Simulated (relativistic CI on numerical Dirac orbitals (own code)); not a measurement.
# Sensitivity of the levels of Po⁹⁺ to α

Computed by Dirac-Coulomb-Breit CI, KLI orbitals optimised for each configuration, derivatives by finite differences, unscaled Slater integrals, QED left out (own radial code, finite nucleus).

Configurations in the expansion (outside the closed core [Kr] 4d10 4f14): 5s²5p⁶5d⁷, 5s²5p⁶5d⁶6s, 5s²5p⁶5d⁶5f, 5s²5p⁵5d⁸, 5s²5p⁶5d⁵6s², 5s²5p⁴5d⁹, 5s²5p⁶5d⁶6d, 5s5p⁶5d⁸. Levels of other configurations are missing.

With x = (α/α₀)² − 1 an excitation energy changes as ω = ω₀ + qx; K = 2q/ω₀ is the relative enhancement. Terms are leading LS components, so labels can repeat.

Lowest level 5s²5p⁶5d⁷ ⁴F9/2.

| Level | ω₀ (cm⁻¹) | q (cm⁻¹) |
| --- | --- | --- |
| 5s²5p⁶5d⁷ ²P3/2 | 14950 | -1207 |
| 5s²5p⁶5d⁷ ²D5/2 | 20052 | 4553 |
| 5s²5p⁶5d⁷ ⁴F7/2 | 26639 | 29220 |
| 5s²5p⁶5d⁷ ⁴F3/2 | 37683 | 29970 |
| 5s²5p⁶5d⁷ ⁴P5/2 | 39869 | 30610 |
| 5s²5p⁶5d⁷ ²G9/2 | 40254 | 26040 |
| 5s²5p⁶5d⁷ ⁴P1/2 | 43844 | 28170 |
| 5s²5p⁶5d⁷ ²H11/2 | 51888 | 27530 |
| 5s²5p⁶5d⁷ ²G7/2 | 54551 | 32000 |
| 5s²5p⁶5d⁷ ²F5/2 | 65286 | 24610 |
| 5s²5p⁶5d⁷ ²D5/2 | 66850 | 53900 |
| 5s²5p⁶5d⁷ ⁴P3/2 | 67720 | 55960 |
| 5s²5p⁶5d⁷ ²P1/2 | 76006 | 58500 |
| 5s²5p⁶5d⁷ ²H9/2 | 79505 | 57170 |
| 5s²5p⁶5d⁷ ²D3/2 | 83685 | 36280 |
| 5s²5p⁶5d⁷ ²F7/2 | 86035 | 52060 |
| 5s²5p⁶5d⁷ ²D3/2 | 113691 | 78990 |
| 5s²5p⁶5d⁷ ²D5/2 | 115370 | 55410 |
| 5s²5p⁶5d⁶6s ⁶D9/2 | 288403 | -140400 |
| 5s²5p⁶5d⁶6s ⁶D5/2 | 301501 | -138100 |
| 5s²5p⁶5d⁶6s ⁶D7/2 | 301889 | -132100 |
| 5s²5p⁶5d⁶6s ⁶D3/2 | 308427 | -131300 |
| 5s²5p⁶5d⁶6s ⁶D1/2 | 314176 | -121300 |

At this charge energies of transitions that change n are usually good to better than 1 %, and those within a shell (Δn = 0) to a few per cent. Terms inside the open d or f shell come out too wide with unscaled integrals, by 10 to 20 % near the neutral atom and by less at high charge. Levels and lines within the n = 5 or 6 shells can be off by up to 10 % or somewhat more, and those that change n by about 2 %, since core polarisation is missing.

Question: Which transition from the lowest level has the largest |K|?

Answer: 5s²5p⁶5d⁷ ⁴F7/2 at 26639 cm⁻¹, K = 2.19.
